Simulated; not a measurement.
Two isomers of C3H8BN: A = `CN1CBC1`, B = `CC1(C)BN1`.

Program: an electronic-structure code. Geometries: PBE0-D4/def2-TZVP. ΔE: electronic, gas phase. CBS: MP2 limit from def2 TZ/QZ plus the TZ coupled-cluster correction, frozen cores. DFT in def2-TZVPP. B3LYP here is the variant with VWN-RPA as its local correlation; programs differ in this.

A:

Z-matrix (Å, degrees):
```
C
N 1 1.436
H 1 1.093 2 110.0
H 1 1.093 2 110.0 3 118.8
H 1 1.107 2 112.6 3 -120.6
C 2 1.473 1 117.7 3 176.5
C 2 1.473 1 117.7 3 64.7
B 6 1.571 2 87.8 1 -138.4
H 6 1.109 2 112.7 1 -28.7
H 6 1.094 2 115.8 1 95.5
H 7 1.094 2 115.8 1 -95.5
H 7 1.109 2 112.7 1 28.7
H 8 1.192 6 136.5 2 -167.5
```

B:

Z-matrix (Å, degrees):
```
C
C 1 1.510
H 1 1.097 2 111.4
H 1 1.092 2 111.5 3 -120.8
H 1 1.094 2 110.6 3 119.1
C 2 1.510 1 113.5 3 -58.6
B 2 1.567 1 121.7 3 140.8
N 2 1.470 1 116.3 3 80.4
H 6 1.092 2 111.5 1 179.5
H 6 1.094 2 110.6 1 -60.3
H 6 1.098 2 111.4 1 58.7
H 7 1.185 2 155.6 1 79.5
H 8 1.004 2 135.7 1 -68.9
```

(1) Which isomer does CCSD(T)/CBS put lower? Give the gap. (An estimate is asked.)

(2) Give E(B) − E(A) in kcal/mol with ωB97M-V, B3LYP, PBE0-D4, MP2/def2-TZVPP, CCSD/def2-TZVPP, CCSD(T)/def2-TZVPP, B2PLYP. (Best estimate.)

Largest T1 diagnostic: 0.012.

Results:

(1) The program gave: B, by 27.7 kcal/mol.

(2) Computed: ωB97M-V -27.2, B3LYP -27.5, PBE0-D4 -26.8, MP2/def2-TZVPP -28.8, CCSD/def2-TZVPP -26.5, CCSD(T)/def2-TZVPP -27.1, B2PLYP -27.8. None reverses the order clearly.

From PBE to PBE0 (25 % exact exchange), in def2-TZVPP and without D4, E(B) − E(A) moves by +0.8 kcal/mol. In def2-TZVPP, CCSD(T) changes the Hartree–Fock value by −3.4 kcal/mol (the triples alone add −0.7 kcal/mol) and MP2 changes it by −5.0 kcal/mol.

Wall-clock times of runs on species here (13 atoms): PBE0-D4/def2-TZVPP single point (2 runs), 2.1 to 2.8 s each; wB97M-V/def2-TZVPP single point (2 runs), 6.5 to 11 s each; B97M-V/def2-TZVPP single point, 9.5 s; PBE0-D4/def2-TZVP relaxation (2 runs), 15 to 24 s each; CCSD(T)/def2-TZVPP single point (2 runs), 87 s to 2.7 min each; PBE0-D4/def2-TZVP vibrational analysis, 2.7 min. They ran on 4 threads of Intel Xeon Platinum 8488C (where recorded). Some hosts were shared, so the times are rough. The program was a development build.
